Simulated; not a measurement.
Results of a calculation; reference values are marked as such.
All-electron atom: Cs2+ in [Kr] 4d10 5s2 5p5. Level of theory: Dirac Kohn-Sham, PBEsol, spin-unpolarised, spherical densities, finite nucleus; open shells are shared between the two j in proportion to 2j + 1; Fermi nuclear charge, rms radius 4.8041 fm (a radial shooting solver on a logarithmic mesh with Libxc functionals).

Normalised radial functions P(r) = r R(r) (large component), r in bohr:

r,4d5/2,5s1/2
0.002821,0.0001,0.0668
0.003732,0.0001,0.0816
0.004938,0.0003,0.0977
0.006534,0.0006,0.1137
0.008645,0.0014,0.1273
0.01153,0.0032,0.1344
0.01526,0.0068,0.1285
0.02019,0.0143,0.1029
0.02671,0.0294,0.0511
0.03534,0.0582,-0.0276
0.04676,0.1102,-0.1215
0.06237,0.1996,-0.2007
0.08252,0.3287,-0.2098
0.1092,0.4881,-0.1076
0.1445,0.6295,0.0943
0.1911,0.6585,0.2853
0.2529,0.4640,0.2899
0.3373,-0.0126,0.0111
0.4463,-0.6193,-0.3599
0.5905,-1.0920,-0.4649
0.7814,-1.1909,-0.1074
1.034,-0.9252,0.4829
1.379,-0.5141,0.8743
1.824,-0.2068,0.8286
2.414,-0.0557,0.5085
3.194,-0.0090,0.2008
4.226,-0.0008,0.0481
5.592,0.0000,0.0062

4d5/2: eigenvalue -90.089 eV, 1 radial node at r = 0.335 bohr, <r> = 0.840 bohr, 90 % of the charge inside 1.27 bohr. 5s1/2: eigenvalue -42.640 eV, 4 radial nodes at r = 0.0323, 0.128, 0.340, 0.824 bohr, <r> = 1.70 bohr, 90 % of the charge inside 2.45 bohr.

Run time: the calculation behind this took 0.13 s (wall time) on one thread (processor not recorded).
